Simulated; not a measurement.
Program: an electronic-structure code. Geometries: PBE0-D4/def2-TZVP. ΔE: electronic, gas phase. CBS: MP2 limit from def2 TZ/QZ plus the TZ coupled-cluster correction, frozen cores. DFT in def2-TZVPP. Elements past krypton have def2 core potentials. For Cd outer-core shells are correlated without core-valence functions, which leaves a few kJ/mol of doubt a bond. One conformer a species, not always the lowest.

Consider the substitution at a C–Si bond: `C[SiH2][Si](F)(F)F` + `[NH2][Cd][SH]` → `C[S][Cd][NH2]` + `F[Si](F)(F)[SiH3]`.

`C[SiH2][Si](F)(F)F`:

Cartesian coordinates in Å:
```
C -0.237 1.722 0.055
Si -0.194 0.096 -0.870
Si 0.358 -1.637 0.588
F 1.772 -1.408 1.266
F 0.417 -3.050 -0.123
F -0.688 -1.766 1.772
H -0.496 2.538 -0.623
H 0.736 1.942 0.498
H -0.979 1.694 0.855
H -1.516 -0.234 -1.466
H 0.827 0.103 -1.951
```

`[NH2][Cd][SH]`:

```xyz
6

N    -1.666    0.096   -0.370
Cd    0.236   -0.362    0.097
S     2.370   -1.112    0.650
H    -1.754    0.528   -1.282
H    -2.092    0.731    0.294
H     2.906    0.120    0.611
```

`C[S][Cd][NH2]`:

Cartesian coordinates in Å:
```
C 1.889 1.089 0.214
S 0.196 1.743 0.380
Cd -1.131 -0.128 -0.013
N -2.168 -1.817 -0.369
H 2.102 0.317 0.952
H 2.080 0.704 -0.787
H 2.560 1.930 0.392
H -2.774 -1.745 -1.178
H -2.754 -2.092 0.410
```

`F[Si](F)(F)[SiH3]`:

Z-matrix (Å, degrees):
```
Si
F 1 1.582
F 1 1.582 2 107.0
F 1 1.582 2 107.0 3 -114.3
Si 1 2.328 2 111.9 3 122.8
H 5 1.484 1 108.7 2 -60.0
H 5 1.484 1 108.7 2 60.0
H 5 1.484 1 108.7 2 -180.0
```

| level | ΔE (kJ/mol) |
| --- | --- |
| BHLYP | 69.2 |
| CAM-B3LYP | 69.2 |
| HF/def2-SVP | 71.2 |
| MP2/def2-QZVPP | 69.5 |

(1) What does CCSD(T)/CBS give? (An estimate is asked.)

Largest T1 diagnostic among the species: 0.014.

Results:

(1) The calculation gave: +69.1 kJ/mol. The listed levels differ from it by 0.1, 0.1, 2.1, 0.4 kJ/mol.

Leaving LDA and LC-ωPBE aside and taking each functional with its dispersion term where it has one, the values, not all of them listed here, spread over 8.7 kJ/mol, from BLYP-D4 to B97M-V. LDA lies +3.4 kJ/mol from PBE without D4. From BLYP to BHLYP (50 % exact exchange), in def2-TZVPP and without D4, ΔE moves by +5.8 kJ/mol.

CCSD(T)/CBS has its own doubt, a few kJ/mol and more with outer-core shells, so smaller differences from it don't rank the levels.

Wall times of runs on species here (6 to 11 atoms): LC-wPBE/def2-TZVPP single point (2 runs), 1.2 to 2.5 s each; PBE0-D4/def2-TZVPP single point (4 runs), 1.2 to 4 s each; CCSD(T)/def2-SVP single point (4 runs), 2 to 8.5 s each; MP2/def2-QZVPP single point (4 runs), 5.5 to 32 s each; PBE0-D4/def2-TZVP relaxation (4 runs), 12 to 53 s each; CCSD(T)/def2-TZVPP single point (4 runs), 41 s to 4.2 min each. They ran on 4 threads of Arm Neoverse V1 or Arm Neoverse V2 (where recorded). Some hosts were shared, so the times are rough. The program was a development build.
